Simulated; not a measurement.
Starting geometry of a relaxation: Ga2H2Cl4, drawn as HCl2Ga–GaCl2H with both hydrogens terminal (intended: bonds 4 Cl–Ga, 1 Ga–Ga, 2 Ga–H), flat 2D drawing taken as the geometry.

```xyz
8

Ga     1.1173     0.0000     0.0000
Ga    -1.1158     0.0000     0.0000
H     -2.7038     0.0000     0.0000
Cl     1.1173     2.2331     0.0000
Cl     1.1173    -2.2331     0.0000
H      2.6993     0.0000     0.0000
Cl    -1.1158     2.2331     0.0000
Cl    -1.1158    -2.2331     0.0000
```
Charge 0, spin multiplicity 1.

Level of theory: PBE0/def2-TZVP, restricted.

After 28 energy evaluations the energy has fallen by 730.4 kJ/mol and it ends as separated Cl2GaH + Cl2GaH (closest contact Ga2···Cl4 4.2 Å). Against the intended bonding: No longer counted as bonds: Ga1–Ga2 (2.23 → 4.96 Å), Ga2–H3 (1.59 → 2.37 Å). Newly counted as bonds: H3–Cl7 (2.74 → 1.55 Å), H3–Cl8 (2.74 → 1.55 Å). The end point (C2v): first-order saddle, 259i cm⁻¹ (smaller imaginary values count as noise). The lowest imaginary mode moves mainly H3.
Displaced along the imaginary mode, the structure relaxes by a further 19.14 kJ/mol and now it ends as a complex of Cl2GaH + ClGa + ClH (closest contact H3···Cl7 2.3 Å), SMILES Cl.[Cl][GaH][Cl].[Cl][Ga]. No longer counted as bonds: Ga2–Cl8 (2.56 → 3.44 Å), H3–Cl7 (1.55 → 2.28 Å). The end point (Cs): very flat minimum (lowest mode 3i cm⁻¹; its symmetry is not resolved).

Final geometry:
```xyz
8

Ga     3.3085     0.1193     0.0001
Ga    -1.2947    -0.6010    -0.0004
H     -4.1606    -0.0196     0.0000
Cl     1.5451     1.3280     0.0006
Cl     2.9349    -1.9735     0.0001
H      4.7235     0.7363    -0.0004
Cl    -2.3812     1.4047    -0.0002
Cl    -4.6755    -1.2121     0.0001
```

Another start of this set ends 182.4 kJ/mol lower at this level (bonds 6 Cl–Ga, 2 Ga–H; C2v). At the end point: Distances between the pieces and their soft modes are only loosely converged. Bonds are judged by distance (1.2 times the sum of covalent radii, 1.32 for bridging hydrogen, 1.5 where pieces are held stiffly; atoms across a flat four-ring of two O, N, S or halogen bridges, and doubly bridged s-block atoms, are not joined).

The first relaxation and Hessian took about 18 core-minutes (a rough figure).
